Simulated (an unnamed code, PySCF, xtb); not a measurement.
Reaction R1 + R2 → P1, each structure at its B3LYP-D3(BJ)/def2-TZVP stationary point, reached from a drawn start (curvature not checked).
R1, H6OSi2 (SMILES [SiH3]O[SiH3]) (charge 0, multiplicity 1):
```xyz
9

O     -0.0035    -0.1903    -0.4252
Si     1.5784    -0.0497    -0.0303
H      1.7540    -0.2138     1.4323
H      2.3367    -1.1000    -0.7427
H      2.0820     1.2834    -0.4329
Si    -1.5788     0.0217    -0.0359
H     -2.3807    -0.9984    -0.7446
H     -1.7658    -0.1261     1.4271
H     -2.0222     1.3733    -0.4476
```
P1, FH7OSi2 (SMILES F.[SiH3]O[SiH3]) (charge 0, multiplicity 1):
```tsv
atom	x (Å)	y (Å)	z (Å)
O	-0.0050	-0.0763	-0.1405
Si	1.5356	0.1262	0.4570
H	1.5606	-0.3107	1.8707
H	2.4368	-0.6997	-0.3661
H	1.9086	1.5539	0.3717
Si	-1.5426	0.1517	0.4544
H	-2.4797	-0.2222	-0.6195
H	-1.7326	-0.7044	1.6451
H	-1.7153	1.5712	0.8334
H	0.0038	-0.5728	-1.7993
F	0.0299	-0.8170	-2.7071
```
R2: HF (SMILES F), charge 0, multiplicity 1.

| level | reaction energy (kJ/mol) | minus MP2/CBS(aug-cc-pV(T+d)Z, aug-cc-pV(Q+d)Z) + ΔCCSD(T)/aug-cc-pV(T+d)Z |
|---|---|---|
| GFN1-xTB | -6.2 | 18.9 |
| HF/aug-cc-pV(T+d)Z | -8.2 | 16.9 |
| SVWN5/def2-TZVPPD | -42.3 | -17.2 |
| BLYP/def2-TZVPPD | -19.1 | 6.0 |
| revPBE-D3(BJ)/def2-TZVPPD | -26.0 | -0.9 |
| B97M-V/def2-TZVPPD | -20.6 | 4.5 |
| B3LYP-D3(BJ)/def2-TZVPPD | -27.7 | -2.6 |
| PBE0/def2-TZVPPD | -22.7 | 2.4 |
| BHLYP-D3(BJ)/def2-TZVPPD | -26.1 | -1.0 |
| CAM-B3LYP/def2-TZVPPD | -24.1 | 1.0 |
| wB97M-V/def2-TZVPPD | -25.1 | 0.0 |
| B2PLYP/def2-TZVPPD | -22.7 | 2.4 |
| B2PLYP-D4/def2-TZVPPD | -25.4 | -0.3 |
| MP2/CBS(aug-cc-pV(T+d)Z, aug-cc-pV(Q+d)Z) + ΔCCSD(T)/aug-cc-pV(T+d)Z | -25.1 | 0.0 |

 The comparison column counts from a level with limits of its own.

P less R. No zero-point or thermal terms. One arrangement of each flexible species, with no search for the lowest. No counterpoise correction.

Cores are frozen in the correlated methods. CBS(a, b) extrapolates the correlation energy as X⁻³ and adds the Hartree–Fock energy of set b.

Codes used: unnamed code (Gaussian basis) for Hartree–Fock, density functionals and correlated methods; PySCF for the D3/D4 terms; xtb for the GFN methods. Each number belongs to the level named beside it.

The unnamed code is a program for electronic structure.
